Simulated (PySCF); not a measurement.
Isomers of C4H14N2Si, mass 118.093 u with the commonest isotopes. The calculation used PBE0/pcSseg-1 in PySCF (dipole) on a GFN2-xTB geometry, gas phase. One conformer each, none proved a minimum here; rigid rotors.

Question: Order these by rotational constant A, largest first.
A. `[CH3:1][N:2]([CH3:3])[SiH2:4][N:5]([CH3:6])[CH3:7]` with C1–N2–Si4–N5 161°, N2–Si4–N5–C6 161°
B. `[CH3:1][CH:2]([CH3:3])[N:4]([CH3:5])[NH:6][SiH3:7]` with C1–C2–N4–C5 166°, C2–N4–N6–Si7 133°
C. `[CH3:1][CH2:2][CH2:3][N:4]([SiH3:5])[NH:6][CH3:7]` with C1–C2–C3–N4 -173°, C2–C3–N4–Si5 81°, C3–N4–N6–C7 107°

Answer: A (3875 MHz), B (3063 MHz), C (2712 MHz).

Question: Order these by rotational constant C, smallest first.
A. `[CH3:1][C:2]([CH3:3])([CH3:4])[NH:5][NH:6][SiH3:7]` with C2–N5–N6–Si7 114°
B. `[CH3:1][CH2:2][CH2:3][N:4]([SiH3:5])[NH:6][CH3:7]` with C1–C2–C3–N4 -173°, C2–C3–N4–Si5 81°, C3–N4–N6–C7 107°
C. `[CH3:1][CH2:2][CH2:3][N:4]([CH3:5])[NH:6][SiH3:7]` with C1–C2–C3–N4 178°, C2–C3–N4–C5 -171°, C3–N4–N6–Si7 -140°
D. `[CH3:1][CH:2]([CH3:3])[N:4]([CH3:5])[NH:6][SiH3:7]` with C1–C2–N4–C5 166°, C2–N4–N6–Si7 133°

Answer: C (902.6 MHz), B (1046 MHz), A (1106 MHz), D (1157 MHz).

Question: Order these by radius of gyration √(Σ m r²/M), largest first.
A. `[CH3:1][CH2:2][CH2:3][N:4]([CH3:5])[NH:6][SiH3:7]` with C1–C2–C3–N4 178°, C2–C3–N4–C5 -171°, C3–N4–N6–Si7 -140°
B. `[CH3:1][CH2:2][CH2:3][N:4]([SiH3:5])[NH:6][CH3:7]` with C1–C2–C3–N4 -173°, C2–C3–N4–Si5 81°, C3–N4–N6–C7 107°
C. `[CH3:1][CH:2]([CH3:3])[N:4]([CH3:5])[NH:6][SiH3:7]` with C1–C2–N4–C5 166°, C2–N4–N6–Si7 133°

Answer: A (2.213 Å), B (2.106 Å), C (2.022 Å).

```json
{"SMILES": "CC(C)N(C)N[SiH3]", "point group": "C1", "Ia (u·Å²)": "165.00", "Ib (u·Å²)": "363.66", "Ic (u·Å²)": "436.75", "κ": "-0.76", "μa (D)": "0.95", "μb (D)": "0.98", "μc (D)": "0.66"}
{"SMILES": "CCCN([SiH3])NC", "point group": "C1", "Ia (u·Å²)": "186.36", "Ib (u·Å²)": "378.48", "Ic (u·Å²)": "483.03", "κ": "-0.65", "μa (D)": "0.34", "μb (D)": "0.36", "μc (D)": "0.40"}
{"SMILES": "CN(C)[SiH2]N(C)C", "point group": "C2", "Ia (u·Å²)": "130.43", "Ib (u·Å²)": "389.79", "Ic (u·Å²)": "436.47", "κ": "-0.90", "μa (D)": "0.00", "μb (D)": "0.52", "μc (D)": "0.00"}
{"SMILES": "CC(C)(C)NN[SiH3]", "point group": "C1", "Ia (u·Å²)": "128.40", "Ib (u·Å²)": "447.03", "Ic (u·Å²)": "457.10", "κ": "-0.98", "μa (D)": "0.15", "μb (D)": "0.22", "μc (D)": "0.16"}
{"SMILES": "CCCN(C)N[SiH3]", "point group": "C1", "Ia (u·Å²)": "163.82", "Ib (u·Å²)": "433.46", "Ic (u·Å²)": "559.91", "κ": "-0.76", "μa (D)": "0.36", "μb (D)": "1.04", "μc (D)": "0.85"}
```

Timing: 5 timed runs behind this (PBE0/pcSseg-1 NMR shielding; inputs of 21 atoms) took 27 s to 2.2 min of wall time each (median 61 s), on one thread of various Intel Xeon processors (where recorded). Some hosts were shared with other jobs.
